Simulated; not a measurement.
Results of a calculation; reference values are marked as such.
All-electron atom: Fr2+ in [Hg] 6p5 (the NIST ground configuration). Code: a radial shooting solver on a logarithmic mesh with Libxc functionals. Model: scalar-relativistic Kohn-Sham, SCAN, spin-polarised, spherical densities, finite nucleus; open shells are filled with parallel spins first (spin-orbit coupling, left out, can overturn this in heavy ions); meta-GGA in the generalised Kohn-Sham scheme; Fermi nuclear charge, rms radius 5.6951 fm.

X-ray form factor f0, the Fourier transform of the density (f0(0) = 85):

| sin(theta)/lambda (1/angstrom) | f0 (electrons) |
|---|---|
| 0.05 | 83.977 |
| 0.1 | 81.192 |
| 0.15 | 77.320 |
| 0.2 | 73.066 |
| 0.25 | 68.907 |
| 0.3 | 65.048 |
| 0.4 | 58.255 |
| 0.5 | 52.391 |
| 0.6 | 47.269 |
| 0.8 | 39.042 |
| 1 | 32.845 |
| 1.25 | 26.771 |
| 1.5 | 22.061 |
| 2 | 16.283 |

Run time: the run behind this needed 0.41 s of wall time on one thread (processor not recorded).
